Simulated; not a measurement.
Results of a calculation; reference values are marked as such.
Po, 84 electrons, occupied as [Hg] 6p4 (the NIST ground configuration). Level of theory: non-relativistic Kohn-Sham, PBE, spin-polarised, spherical densities, point nucleus; open shells are filled with parallel spins first (spin-orbit coupling, left out, can overturn this in heavy ions); relativity is left out, which matters for an element this heavy (a radial shooting solver on a logarithmic mesh with Libxc functionals).

Unscreened Slater integrals over Kohn-Sham orbitals (hartree). They are taken over the spin-up orbitals.

\begin{tabular}{lr}
integral & value \\ \hline
F0(6p,6p) & 0.31683 \\
F2(6p,6p) & 0.17026 \\
F0(6p,6s) & 0.34603 \\
G1(6p,6s) & 0.22769 \\
F0(6p,5d) & 0.39753 \\
F2(6p,5d) & 0.11106 \\
G1(6p,5d) & 0.033626 \\
G3(6p,5d) & 0.030478 \\
F0(6s,6s) & 0.38709 \\
F0(6s,5d) & 0.47132 \\
G2(6s,5d) & 0.060534 \\
F0(5d,5d) & 0.77900 \\
F2(5d,5d) & 0.41026 \\
F4(5d,5d) & 0.27588 \\
\end{tabular}

Derived for the open shells (J is the average intra-shell exchange parameter used in DFT+U). 6p: J = F2/5 = 0.03405 hartree.

Run time: the calculation behind this needed 0.31 s of wall time on one thread (processor not recorded).
